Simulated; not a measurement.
Reactions of CH5B2Cl, SMILES `BB(C)Cl`.

Gas-phase electronic energies from the program, PBE0-D4/def2-TZVP geometries. CCSD(T)/CBS adds triple-zeta CCSD(T) − MP2 to the extrapolated MP2 energy (def2 sets, frozen cores). This one scheme is used for every species, atoms too. DFT in def2-TZVPP. No spin–orbit coupling; open shells (•) take unrestricted orbitals. Spin–orbit coupling would lower the free atoms: a little for B, C, Cl. def2 core potentials past Kr. Bonds to I are less sure, by a few kJ/mol each and by 10 to 20 or more in all where they break to atoms, as the def2 sets lack core-valence functions. Each species was taken in one conformer, which may not be the lowest. Close contacts that the SMILES don't draw, and that count in the energies: I···B 2.66 Å in `BB(C)I`.

```json
{"reaction": "`BB(C)Cl` + HI → `BB(C)I` + HCl", "CCSD/CBS(def2) (kJ/mol)": "8", "ωB97X-V (kJ/mol)": "16"}
{"reaction": "`BB(C)Cl` + H₂ → `BBCl` + CH₄", "CCSD/CBS(def2) (kJ/mol)": "-19", "ωB97X-V (kJ/mol)": "-16"}
{"reaction": "`BB(C)Cl` + `CC(C)Cl` → `CCC(C)Cl` + `BBCl`", "CCSD/CBS(def2) (kJ/mol)": "51", "ωB97X-V (kJ/mol)": "51"}
{"reaction": "`BB(C)Cl` → 2 B• + C• + Cl• + 5 H•", "CCSD/CBS(def2) (kJ/mol)": "3186", "ωB97X-V (kJ/mol)": "3251"}
{"reaction": "`BB(C)Cl` + H–F → `BB(C)F` + HCl", "CCSD/CBS(def2) (kJ/mol)": "-36", "ωB97X-V (kJ/mol)": "-41"}
{"reaction": "`BB(C)Cl` + `OC(=S)S` → `CSC(O)=S` + `BBCl`", "CCSD/CBS(def2) (kJ/mol)": "63", "ωB97X-V (kJ/mol)": "62"}
```

Q: Give the CCSD(T)/CBS values in the same order. (An estimate is asked.)

A: Computed: 2, -14, 52, 3222, -32, 60 kJ/mol.

Largest T1 diagnostic: 0.017, for `OC(=S)S`.

Wall-clock times of runs on species here (2 to 14 atoms): PBE0-D4/def2-TZVPP single point (13 runs), 0.05 to 4.1 s each; wB97X-V/def2-TZVPP single point (13 runs), 0.15 to 11 s each; CCSD(T)/def2-TZVPP single point (13 runs), 0.1 s to 6.8 min each; PBE0-D4/def2-TZVP vibrational analysis (12 runs), 0.15 s to 3.4 min each. They ran on 2 to 4 threads of various AMD EPYC, Arm Neoverse and Intel Xeon processors (where recorded). Some hosts were shared, and the program was a development build.
